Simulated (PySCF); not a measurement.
**Structure from NMR data**

An unknown has the formula C₄H₁₂BN. Its calculated NMR data are:

1H NMR (600 MHz, computed): δ 2.69 (s, 6H), 0.41 (s, 6H).

13C{1H} NMR (computed): δ 39.7 (CH3, 2C), 5.9 (CH3, 2C).

PySCF 2.14.0 with density-fitted response routines calculation with structure optimised with PBE0-D3(BJ)/def2-SVP, NMR shieldings at KT3/pcSseg-1/GIAO and J: B3LYP/pcJ-1 (spin–dipole term only in couplings to heteroatoms); one computed conformer, no relativistic terms, fast rotation and ring inversion assumed for equivalent nuclei, isolated molecule.

Shifts are taken against calculated references (same method and geometry level): TMS for 1H (31.32 ppm) and 13C (182.31 ppm).

Question: Deduce the structure.

Answer: 
2 carbon signals for 4 carbons: some carbons are equivalent by symmetry or fast rotation. Carbon types of the structure: 4 × CH3, which accounts for all hydrogens. δC 39.7: methyl carbon bonded to N; the inductive effect lowers its shielding. δC 5.9: methyl carbon bonded to B. δH 2.69: hydrogen on a methyl carbon bonded to N; its carbon carries N, which withdraws density. δH 0.41: hydrogen on a methyl carbon bonded to B.

Structure: `B(C)(C)N(C)C`.

The data come from this structure; uniqueness wasn't tested.

A carbon bonded to boron is broadened by the quadrupolar boron nucleus and is often missing from a measured spectrum. Shifts are as computed, not scaled to solution data. Of 1211 compounds with measured shifts, 218 miss one by over three times the rms of a fit or turn the order of signals round; such compounds aren't used in these exercises.

Wall times with 18 atoms in the input: KT3/pcSseg-1 NMR shielding, 26 s; B3LYP/pcJ-1 indirect spin-spin coupling, 68 s. They ran on one thread (processor not recorded). This isn't a like-for-like benchmark.
